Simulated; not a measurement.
Results of a calculation; reference values are marked as such.
Fr, configuration [Rn] 7p1 (not the ground configuration).

Level of theory: scalar-relativistic Kohn-Sham, PBEsol, spin-polarised, spherical densities, finite nucleus; open shells are filled with parallel spins first (spin-orbit coupling, left out, can overturn this in heavy ions); Fermi nuclear charge, rms radius 5.6951 fm (a radial shooting solver on a logarithmic mesh with Libxc functionals).

Energy parts (eV):
| part | energy |
|---|---|
| total | -659663.29 |
| kinetic | 758717.41 |
| electron-nucleus | -1656423.71 |
| Hartree | 249514.44 |
| exchange-correlation | -11471.43 |

Orbitals (lengths in bohr, moments of r in powers of bohr; r(90%) holds 90 % of the orbital's charge):
\begin{tabular}{lrrr}
orbital & occ. & eigenvalue (eV) & r(90%) \\ \hline
1s up & 1 & -101276.7 & 0.0273 \\
1s down & 1 & -101276.7 & 0.0273 \\
2s up & 1 & -18531.20 & 0.0970 \\
2s down & 1 & -18531.20 & 0.0970 \\
2p up & 3 & -15675.04 & 0.0935 \\
2p down & 3 & -15675.04 & 0.0935 \\
3s up & 1 & -4572.265 & 0.236 \\
3s down & 1 & -4572.264 & 0.236 \\
3p up & 3 & -3766.877 & 0.245 \\
3p down & 3 & -3766.877 & 0.245 \\
3d up & 5 & -3005.181 & 0.230 \\
3d down & 5 & -3005.180 & 0.230 \\
4s up & 1 & -1106.844 & 0.501 \\
4s down & 1 & -1106.843 & 0.501 \\
4p up & 3 & -843.0789 & 0.542 \\
4p down & 3 & -843.0777 & 0.542 \\
4d up & 5 & -556.6806 & 0.581 \\
4d down & 5 & -556.6793 & 0.581 \\
4f up & 7 & -245.7118 & 0.622 \\
4f down & 7 & -245.7104 & 0.622 \\
5s up & 1 & -222.9897 & 1.06 \\
5s down & 1 & -222.9869 & 1.06 \\
5p up & 3 & -144.9725 & 1.21 \\
5p down & 3 & -144.9696 & 1.21 \\
5d up & 5 & -59.0762 & 1.52 \\
5d down & 5 & -59.0711 & 1.52 \\
6s up & 1 & -29.9493 & 2.53 \\
6s down & 1 & -29.9315 & 2.53 \\
6p up & 3 & -13.6565 & 3.28 \\
6p down & 3 & -13.6296 & 3.27 \\
7p up & 1 & -1.3857 & 11.4 \\
\end{tabular}

The highest occupied level is 7p up at -1.386 eV. The spin density at the nucleus is -0.2308 e/bohr^3 (1s -0.0271, 2s 0.0080, 3s 0.0081, 4s 0.0030, 5s 0.0142, 6s -0.2370). Summed over all electrons, <r^2> = 135.1 bohr^2, which gives a Langevin (diamagnetic) susceptibility term of -107 x 10^-6 cm^3/mol. The density falls to 0.001 e/bohr^3 at r = 4.34 bohr. Spin moment in Bohr magnetons: 1.

Time and hardware: the run behind this took 0.38 s of wall time on one thread (processor not recorded).
